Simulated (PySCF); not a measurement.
Al(Me)(OH)2(SH2) (CH₇AlO₂S), SMILES S.[CH3][Al]([OH])[OH] (of its parts, which are bonded in the computed structure), neutral, multiplicity 1.

Coordinates come from a r2SCAN-D4/def2-SVP optimisation. The structure was generated by enumeration; whether it is a known compound was not checked. One conformer was computed; it need not be the lowest.

Level of theory: PySCF with TDDFT-PBE/def2-SVPD.

Vertical excitations. Isolated molecule, no solvent.

| state | energy (eV) | λ (nm) | f | main pairs |
|---|---|---|---|---|
| S1 | 5.36 | 231 | 0.032 | HOMO→LUMO 94 % |
| S2 | 5.47 | 227 | 0.033 | HOMO→LUMO+1 94 % |
| S3 | 5.77 | 215 | 0.013 | HOMO−1→LUMO 99 % |
| S4 | 5.88 | 211 | 0.002 | HOMO−2→LUMO 93 % |
| S5 | 5.89 | 211 | 0.008 | HOMO−1→LUMO+1 93 % |
| S6 | 6.04 | 205 | 0.019 | HOMO−2→LUMO+1 97 % |
| S7 | 6.29 | 197 | 0.025 | HOMO→LUMO+2 95 % |
| S8 | 6.50 | 191 | 0.011 | HOMO−3→LUMO 98 % |
| S9 | 6.64 | 187 | 0.014 | HOMO−3→LUMO+1 96 % |
| S10 | 6.69 | 185 | 0.009 | HOMO−1→LUMO+2 66 %, HOMO→LUMO+3 24 % |
| T1 | 5.21 | 238 | 0 | HOMO→LUMO 99 % |
| T2 | 5.33 | 233 | 0 | HOMO→LUMO+1 99 % |
| T3 | 5.67 | 219 | 0 | HOMO−1→LUMO 98 % |
| T4 | 5.80 | 214 | 0 | HOMO−1→LUMO+1 90 % |
Triplets are in the Tamm–Dancoff approximation, which puts them higher than full response would, so one can lie above its singlet here.
